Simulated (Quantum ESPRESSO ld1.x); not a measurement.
Md IV, configuration [Xe] 4f14 5d10 5f12 6p6 6d2 (not the ground configuration). Method: Dirac Kohn-Sham, BLYP, spin-unpolarised, spherical densities, point nucleus; open shells are shared between the two j in proportion to 2j + 1; computed with ld1.x of Quantum ESPRESSO 7.5.

Unscreened Slater integrals over Kohn-Sham orbitals (cm^-1). Large and small components are both included.

\begin{tabular}{lr}
integral & value \\ \hline
F0(6d5/2,6d5/2) & 89864 \\
F2(6d5/2,6d5/2) & 48365 \\
F4(6d5/2,6d5/2) & 32435 \\
F0(6d5/2,6d3/2) & 91865 \\
F2(6d5/2,6d3/2) & 49310 \\
G2(6d5/2,6d3/2) & 49164 \\
G4(6d5/2,6d3/2) & 32979 \\
F0(6d5/2,5f7/2) & 110910 \\
F2(6d5/2,5f7/2) & 34944 \\
F4(6d5/2,5f7/2) & 18073 \\
G1(6d5/2,5f7/2) & 16528 \\
G3(6d5/2,5f7/2) & 13273 \\
G5(6d5/2,5f7/2) & 10253 \\
F0(6d5/2,5f5/2) & 111290 \\
F2(6d5/2,5f5/2) & 34122 \\
F4(6d5/2,5f5/2) & 17406 \\
G1(6d5/2,5f5/2) & 15157 \\
G3(6d5/2,5f5/2) & 12409 \\
G5(6d5/2,5f5/2) & 9647.2 \\
F0(6d5/2,6p3/2) & 102910 \\
F2(6d5/2,6p3/2) & 50599 \\
G1(6d5/2,6p3/2) & 57085 \\
G3(6d5/2,6p3/2) & 35873 \\
F0(6d3/2,6d3/2) & 94050 \\
F2(6d3/2,6d3/2) & 50548 \\
F0(6d3/2,5f7/2) & 115440 \\
F2(6d3/2,5f7/2) & 38137 \\
G3(6d3/2,5f7/2) & 15391 \\
G5(6d3/2,5f7/2) & 11799 \\
F0(6d3/2,5f5/2) & 115870 \\
F2(6d3/2,5f5/2) & 37290 \\
G1(6d3/2,5f5/2) & 18098 \\
G3(6d3/2,5f5/2) & 14431 \\
F0(6d3/2,6p3/2) & 106300 \\
F2(6d3/2,6p3/2) & 53658 \\
G1(6d3/2,6p3/2) & 63102 \\
G3(6d3/2,6p3/2) & 39546 \\
F0(5f7/2,5f7/2) & 196340 \\
F2(5f7/2,5f7/2) & 98099 \\
F4(5f7/2,5f7/2) & 64328 \\
F6(5f7/2,5f7/2) & 47344 \\
F0(5f7/2,5f5/2) & 198870 \\
F2(5f7/2,5f5/2) & 99386 \\
F4(5f7/2,5f5/2) & 65202 \\
G2(5f7/2,5f5/2) & 99206 \\
G4(5f7/2,5f5/2) & 65105 \\
G6(5f7/2,5f5/2) & 47934 \\
F0(5f7/2,6p3/2) & 146680 \\
F2(5f7/2,6p3/2) & 61683 \\
G2(5f7/2,6p3/2) & 35961 \\
G4(5f7/2,6p3/2) & 27274 \\
F0(5f5/2,5f5/2) & 201500 \\
F2(5f5/2,5f5/2) & 100800 \\
F4(5f5/2,5f5/2) & 66186 \\
F0(5f5/2,6p3/2) & 147580 \\
F2(5f5/2,6p3/2) & 60921 \\
G2(5f5/2,6p3/2) & 34158 \\
G4(5f5/2,6p3/2) & 26119 \\
F0(6p3/2,6p3/2) & 127080 \\
F2(6p3/2,6p3/2) & 69742 \\
\end{tabular}

The run behind this took 2.4 s on one thread (processor not recorded).
